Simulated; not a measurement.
Reactions of CH6ClInSi (`[CH3][In]([SiH3])[Cl]`).

Isolated molecules relaxed with PBE0-D4/def2-TZVP; ΔE leaves out vibrations. CBS: MP2 limit from def2 TZ/QZ plus the TZ coupled-cluster correction, frozen cores. This one scheme is used for every species. DFT in def2-TZVPP. B3LYP here is the variant with VWN-RPA as its local correlation; programs differ in this. def2 core potentials past Kr. For Ge, I, In, Se outer-core shells are correlated without core-valence functions, which leaves a few kJ/mol of doubt a bond. Scalar relativity is left out up to krypton. Each species was taken in one conformer, which may not be the lowest.

```json
{"reaction": "`[CH3][In]([SiH3])[Cl]` + `NC(N)(F)F` → `NC(F)(F)N[SiH3]` + `[CH3][InH][Cl]`", "r2SCAN-D4 (eV)": "-0.06", "ωB97X-V (eV)": "-0.13", "B3LYP-D4 (eV)": "-0.09"}
{"reaction": "`[CH3][In]([SiH3])[Cl]` + `O/C([SiH3])=C/[SiH3]` → `[SiH3]C=C([SiH3])[SiH3]` + `[CH3][In]([OH])[Cl]`", "r2SCAN-D4 (eV)": "-0.35", "ωB97X-V (eV)": "-0.40", "B3LYP-D4 (eV)": "-0.40"}
{"reaction": "`[CH3][In]([SiH3])[Cl]` + HI → `[CH3][In]([Cl])[I]` + SiH₄", "r2SCAN-D4 (eV)": "-1.18", "ωB97X-V (eV)": "-1.19", "B3LYP-D4 (eV)": "-1.19"}
{"reaction": "`[CH3][In]([SiH3])[Cl]` + `[F][In]([Cl])[Cl]` → `[CH3][In]([F])[Cl]` + `[SiH3][In]([Cl])[Cl]`", "r2SCAN-D4 (eV)": "-0.41", "ωB97X-V (eV)": "-0.39", "B3LYP-D4 (eV)": "-0.42"}
{"reaction": "`[CH3][In]([SiH3])[Cl]` + `CN[SiH2]O` → `CN([SiH3])[SiH2]O` + `[CH3][InH][Cl]`", "r2SCAN-D4 (eV)": "-0.13", "ωB97X-V (eV)": "-0.18", "B3LYP-D4 (eV)": "-0.15"}
{"reaction": "`[CH3][In]([SiH3])[Cl]` + `[SiH3][S][GeH3]` → `[SiH3][SiH2][S][GeH3]` + `[CH3][InH][Cl]`", "r2SCAN-D4 (eV)": "0.31", "ωB97X-V (eV)": "0.30", "B3LYP-D4 (eV)": "0.32"}
{"reaction": "`[CH3][In]([SiH3])[Cl]` + `BO` → `BO[SiH3]` + `[CH3][InH][Cl]`", "r2SCAN-D4 (eV)": "-0.42", "ωB97X-V (eV)": "-0.49", "B3LYP-D4 (eV)": "-0.46"}
{"reaction": "`[CH3][In]([SiH3])[Cl]` + `[OH][In]([OH])[SH]` → `[OH][In]([SH])[O][SiH3]` + `[CH3][InH][Cl]`", "r2SCAN-D4 (eV)": "-0.67", "ωB97X-V (eV)": "-0.73", "B3LYP-D4 (eV)": "-0.69"}
{"reaction": "`[CH3][In]([SiH3])[Cl]` + `N#C[Si](N)(N)Cl` → `[CH3][In]([Cl])[C]#N` + `N[Si](N)([SiH3])Cl`", "r2SCAN-D4 (eV)": "0.57", "ωB97X-V (eV)": "0.48", "B3LYP-D4 (eV)": "0.56"}
{"reaction": "`[CH3][In]([SiH3])[Cl]` + `NC[SeH]` → `NC[Se][SiH3]` + `[CH3][InH][Cl]`", "r2SCAN-D4 (eV)": "-0.36", "ωB97X-V (eV)": "-0.37", "B3LYP-D4 (eV)": "-0.33"}
```

**Question.** Give the CCSD(T)/CBS values in the same order. (Estimate.)

**Answer.** The program gave: -0.09, -0.56, -1.25, -0.39, -0.17, 0.34, -0.46, -0.72, 0.50, -0.35 eV.

Largest T1 diagnostic: 0.016, for `[OH][In]([OH])[SH]`.

Wall-clock times of runs on species here (2 to 15 atoms): PBE0-D4/def2-TZVPP single point (26 runs), 0.35 to 10 s each on 2 to 4 threads, plus one NVIDIA H100 GPU for 2 of the runs; B3LYP-D4/def2-TZVPP single point (26 runs), 0.4 to 14 s each on 2 to 4 threads, plus one NVIDIA H100 GPU for 2 of the runs; PBE0-D4/def2-TZVP relaxation (26 runs), 2 s to 1.9 min each on 2 to 4 threads, plus one NVIDIA H100 GPU for 3 of the runs; PBE0-D4/def2-TZVP vibrational analysis (22 runs), 3.6 s to 3.4 min each on 2 to 4 threads, plus one NVIDIA H100 GPU for one of the runs. They ran on various AMD EPYC, Arm Neoverse and Intel Xeon processors (where recorded). Some hosts and some GPUs were shared, so the times are rough. The program was a development build.
